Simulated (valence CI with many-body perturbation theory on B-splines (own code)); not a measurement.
Mt LXXVIII: calculated level list

Calculated by configuration interaction combined with many-body perturbation theory (CI+MBPT): four valence electrons over a frozen Dirac-Fock core [Ar] 3d10, radial functions for each j: 11 s, 11 p, 10 d, 8 f, 5 g, 2 h, with the one-electron correlation potential Σ1 (screened to all orders), the two-electron term Σ2, the three-electron term Σ3, Breit, model QED; selected single and double excitations, second order for the rest, scaled by the run's own slope (own B-spline code, finite nucleus).

No measured spectrum was set against this ion. As an estimate, large intervals hold to a few tenths of a per cent, small ones and those within an open d or f shell to about a per cent. Among the levels kept, up to 590 cm⁻¹ of a level comes from second order outside the variational space, and about a tenth of that is noise between levels of different J, which matters for small intervals.

Levels 136 to 172 of 172, with energies above the lowest level, (4s^2 4p1/2^2) J=0. "Leading %" is the weight of the configuration and term that name the level; weights of strongly mixed levels are sums over their largest components and can fall short. In the jj column 3d3/2^4 stands for four electrons in 3d with j = 3/2. Lifetimes count E1, E2, E3, M1 and M2 decay at the calculated energies, and are blank where another channel may lead or the interval is too uncertain; long ones can be off by a factor of two.

```csv
No.,Configuration,Term,J,E (eV),Leading %,Lifetime,Second component,Leading jj
136,4s 4p2 4f,1F°,3,2606.6,11,40.9 fs,10 % 4s 4p 4d2 3G°,4s 4p1/2 4p3/2 4f5/2 (52 %)
137,4s 4p2 4f,3H°,6,2608.6,64,1.40 ps,35 % 4s 4p2 4f 5G°,4s 4p1/2 4p3/2 4f7/2 (99 %)
138,4s 4p2 4f,3F°,2,2610.9,35,416 fs,25 % 4s 4p2 4f 3D°,4s 4p1/2 4p3/2 4f7/2 (91 %)
139,4s 4p2 4f,3F°,4,2612.9,58,580 fs,13 % 4s 4p2 4f 1G°,4s 4p1/2 4p3/2 4f7/2 (93 %)
140,4s 4p2 4f,3G°,5,2613.3,61,1.04 ps,15 % 4s 4p2 4f 1H°,4s 4p1/2 4p3/2 4f7/2 (91 %)
141,4p2 4d2,3P,0,2617.2,59,1.90 ps,24 % 4p2 4d2 5D,4p1/2^2 4d3/2^2 (99 %)
142,4s 4p2 4f,1F°,3,2617.5,34,440 fs,20 % 4s 4p2 4f 3D°,4s 4p1/2 4p3/2 4f7/2 (95 %)
143,4s 4p2 4f,1D°,2,2624.6,41,335 fs,21 % 4s 4p2 4f 3F°,4s 4p1/2 4p3/2 4f7/2 (94 %)
144,4s 4p2 4f,1P°,1,2629.9,42,838 fs,37 % 4s 4p2 4f 3D°,4s 4p1/2 4p3/2 4f7/2 (94 %)
145,4s 4p2 4f,1G°,4,2632.0,35,69.8 fs,20 % 4s 4p2 4f 3G°,4s 4p1/2 4p3/2 4f7/2 (90 %)
146,4s 4p2 4f,3G°,5,2632.3,40,64.8 fs,28 % 4s 4p2 4f 1H°,4s 4p1/2 4p3/2 4f7/2 (95 %)
147,4s 4p2 4f,3D°,3,2632.8,46,57.1 fs,13 % 4s 4p2 4f 3G°,4s 4p1/2 4p3/2 4f7/2 (88 %)
148,4s 4p2 4f,3G°,4,2634.3,32,41.1 fs,23 % 4s 4p2 4f 3F°,4s 4p1/2 4p3/2 4f7/2 (97 %)
149,4s 4p2 4f,3P°,2,2636.5,39,66.2 fs,28 % 4s 4p2 4f 3D°,4s 4p1/2 4p3/2 4f7/2 (94 %)
150,4s 4p3,3P°,2,2640.9,49,53.3 fs,20 % 4s 4p3 5S°,4s 4p3/2^3 (97 %)
151,4s 4p2 4f,3F°,3,2641.1,38,44.3 fs,21 % 4s 4p2 4f 1F°,4s 4p1/2 4p3/2 4f7/2 (96 %)
152,4s2 4d 4f,3H°,4,2658.4,78,31.4 fs,14 % 4s2 4d 4f 1G°,4s^2 4d3/2 4f5/2 (94 %)
153,4s2 4d 4f,3F°,2,2665.9,54,28.1 fs,30 % 4s2 4d 4f 1D°,4s^2 4d3/2 4f5/2 (92 %)
154,4s 4p3,1P°,1,2667.0,34,22.6 fs,26 % 4s 4p3 3D°,4s 4p3/2^3 (98 %)
155,4s2 4d 4f,3G°,3,2676.4,68,29.9 fs,21 % 4s2 4d 4f 1F°,4s^2 4d3/2 4f5/2 (94 %)
156,4s2 4d 4f,3D°,1,2687.4,42,28.8 fs,33 % 4s2 4d 4f 1P°,4s^2 4d3/2 4f5/2 (94 %)
157,4s 4p 4d2,5D°,4,2694.9,32,218 fs,17 % 4s 4p 4d2 5F°,4s 4p1/2 4d5/2^2 (95 %)
158,4s 4p 4d2,3D°,2,2702.7,26,245 fs,18 % 4s 4p 4d2 3P°,4s 4p1/2 4d5/2^2 (97 %)
159,4s 4p 4d2,3G°,5,2707.0,39,261 fs,20 % 4s 4p 4d2 5G°,4s 4p1/2 4d5/2^2 (95 %)
160,4s2 4d 4f,3G°,4,2714.5,36,30.4 fs,27 % 4s2 4d 4f 1G°,4s^2 4d3/2 4f7/2 (93 %)
161,4s 4p 4d2,3D°,3,2715.3,29,246 fs,23 % 4s 4p 4d2 3F°,4s 4p1/2 4d5/2^2 (96 %)
162,4s2 4d 4f,3F°,3,2719.3,42,33.8 fs,28 % 4s2 4d 4f 3D°,4s^2 4d3/2 4f7/2 (85 %)
163,4s 4p 4d2,3P°,0,2719.8,75,255 fs,18 % 4s 4p 4d2 5D°,4s 4p1/2 4d5/2^2 (98 %)
164,4s2 4d 4f,3H°,5,2721.4,62,34.2 fs,23 % 4s2 4d 4f 1H°,4s^2 4d3/2 4f7/2 (92 %)
165,4s 4p 4d2,3G°,4,2722.7,28,211 fs,18 % 4s 4p 4d2 1G°,4s 4p1/2 4d5/2^2 (95 %)
166,4s 4p 4d2,3F°,2,2723.2,22,135 fs,20 % 4s 4p 4d2 1D°,4s 4p1/2 4d5/2^2 (84 %)
167,4s 4p 4d2,3P°,1,2725.4,29,206 fs,22 % 4s 4p 4d2 3D°,4s 4p1/2 4d5/2^2 (97 %)
168,4s 4p 4d2,3D°,3,2725.9,32,99.6 fs,15 % 4s 4p 4d2 3F°,4s 4p1/2 4d5/2^2 (85 %)
169,4s2 4d 4f,3P°,2,2727.2,46,32.0 fs,26 % 4s2 4d 4f 3D°,4s^2 4d3/2 4f7/2 (81 %)
170,4s2 4p 5s,3P°,0,2728.3,100,13.2 fs,,4s^2 4p1/2 5s (100 %)
171,4s2 4p 5s,3P°,1,2730.2,67,11.3 fs,33 % 4s2 4p 5s 1P°,4s^2 4p1/2 5s (100 %)
172,4s 4p 4d2,3P°,1,2734.3,47,227 fs,19 % 4s 4p 4d2 1P°,4s 4p1/2 4d5/2^2 (97 %)
```

Where two levels of one J and parity lie close, their mixing, g and order are uncertain.

Time and hardware: the calculation behind this took 2.8 min of wall time on one thread of AMD EPYC 7R43 (Zen 3). The host was shared with other jobs, which can slow a run.
